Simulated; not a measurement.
Reaction (ligand exchange at the Al–C bond): `BO[CH2][AlH2]` + `O[SiH2]S` → `[AlH2][O][SiH2]S` + `BOC`

Isolated molecules relaxed with PBE0-D4/def2-TZVP; ΔE leaves out vibrations. CCSD(T)/CBS adds triple-zeta CCSD(T) − MP2 to the extrapolated MP2 energy (def2 sets, frozen cores). DFT in def2-TZVPP. Each species was taken in one conformer, which may not be the lowest.

**Question.** Is it downhill or uphill in electronic energy at CCSD(T)/CBS, and by how much? (An estimate is asked.)

**Answer.** Computed: Downhill: ΔE = -187.5 kJ/mol.

**Question.** What do these levels give: LDA (SPW92), B97M-V, B2PLYP, CCSD(T)/def2-SVP, HF/def2-TZVPP, HF/def2-QZVPP? (An estimate is asked.)

**Answer.** The calculation gave: LDA (SPW92) -168.9, B97M-V -187.9, B2PLYP -190.2, CCSD(T)/def2-SVP -195.7, HF/def2-TZVPP -206.5, HF/def2-QZVPP -208.1 kJ/mol.

Largest T1 diagnostic among the species: 0.014.

Leaving LDA and LC-ωPBE aside and taking each functional with its dispersion term where it has one, the values, not all of them listed here, spread over 28.1 kJ/mol, from BHLYP-D4 to revPBE-D4. From PBE to PBE0 (25 % exact exchange), in def2-TZVPP and without D4, ΔE moves by −7.4 kJ/mol.

Wall-clock times of runs on species here (7 to 10 atoms): CCSD(T)/def2-SVP single point (4 runs), 0.65 to 3.5 s each; PBE0-D4/def2-TZVP vibrational analysis (4 runs), 28 s to 2.4 min each. They ran on 2 to 4 threads of various AMD EPYC, Arm Neoverse and Intel Xeon processors. The hosts were shared, so the times are rough. The program was a development build.
